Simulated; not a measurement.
Species: the plutonium ion Pu2+. Configuration: [Rn] 5f5 6f1 (not the ground configuration).

Calculated with a radial shooting solver on a logarithmic mesh with Libxc functionals: non-relativistic Kohn-Sham, LDA (Slater exchange, Perdew-Wang correlation), spin-polarised, spherical densities, point nucleus; open shells are filled with parallel spins first (spin-orbit coupling, left out, can overturn this in heavy ions); relativity is left out, which matters for an element this heavy.

Energy parts (eV):
part                       energy
total                  -734747.37
kinetic                 734549.28
electron-nucleus      -1741583.04
Hartree                 284258.27
exchange-correlation    -11971.87

Orbitals (lengths in bohr, moments of r in powers of bohr; r(90%) holds 90 % of the orbital's charge):
| orbital | occ. | eigenvalue (eV) | <r^2> | r(90%) |
|---|---|---|---|---|
| 1s down | 1 | -105004.8 | 0.0003459 | 0.0286 |
| 1s up | 1 | -105004.8 | 0.0003459 | 0.0286 |
| 2s up | 1 | -18307.92 | 0.005302 | 0.103 |
| 2s down | 1 | -18307.84 | 0.005302 | 0.103 |
| 2p up | 3 | -17730.75 | 0.003889 | 0.0914 |
| 2p down | 3 | -17730.70 | 0.003889 | 0.0914 |
| 3s up | 1 | -4659.317 | 0.03185 | 0.243 |
| 3s down | 1 | -4658.589 | 0.03185 | 0.243 |
| 3p up | 3 | -4374.758 | 0.02901 | 0.235 |
| 3p down | 3 | -4374.081 | 0.02901 | 0.235 |
| 3d up | 5 | -3841.393 | 0.02190 | 0.211 |
| 3d down | 5 | -3840.875 | 0.02190 | 0.211 |
| 4s up | 1 | -1200.562 | 0.1423 | 0.506 |
| 4s down | 1 | -1200.157 | 0.1423 | 0.506 |
| 4p up | 3 | -1068.260 | 0.1425 | 0.510 |
| 4p down | 3 | -1067.839 | 0.1424 | 0.510 |
| 4d up | 5 | -820.8604 | 0.1406 | 0.516 |
| 4d down | 5 | -820.3902 | 0.1405 | 0.516 |
| 4f up | 7 | -477.1400 | 0.1308 | 0.516 |
| 4f down | 7 | -476.4931 | 0.1306 | 0.516 |
| 5s up | 1 | -277.5280 | 0.5950 | 1.03 |
| 5s down | 1 | -274.8985 | 0.5929 | 1.03 |
| 5p up | 3 | -225.6068 | 0.6472 | 1.08 |
| 5p down | 3 | -222.8600 | 0.6447 | 1.08 |
| 5d up | 5 | -134.4485 | 0.8011 | 1.22 |
| 5d down | 5 | -131.4864 | 0.7988 | 1.22 |
| 6s up | 1 | -55.7592 | 2.877 | 2.28 |
| 6s down | 1 | -53.7013 | 2.944 | 2.31 |
| 6p up | 3 | -40.8229 | 3.576 | 2.56 |
| 6p down | 3 | -39.1271 | 3.681 | 2.60 |
| 5f up | 5 | -30.8289 | 1.655 | 1.84 |
| 5f down | 0 | -27.9453 | 1.725 | 1.89 |
| 6f up | 1 | -6.5012 | 34.35 | 8.07 |
| 6f down | 0 | -5.8578 | 37.54 | 8.50 |

The highest occupied level is 6f up at -6.501 eV. The configuration is held as typed, so some empty levels lie below it. Virial ratio -V/T = 2.00027. Spin moment in Bohr magnetons: 6. The electron density at the nucleus is 5.992e+05 e/bohr^3. The spin density at the nucleus is -0.439 e/bohr^3 (1s 0.003, 2s -0.344, 3s -0.553, 4s -0.151, 5s -2.923, 6s 3.528). Summed over all electrons, <r^2> = 88.15 bohr^2, which gives a Langevin (diamagnetic) susceptibility term of -69.8 x 10^-6 cm^3/mol.

The calculation behind this needed 0.29 s (wall time) on one thread (processor not recorded).
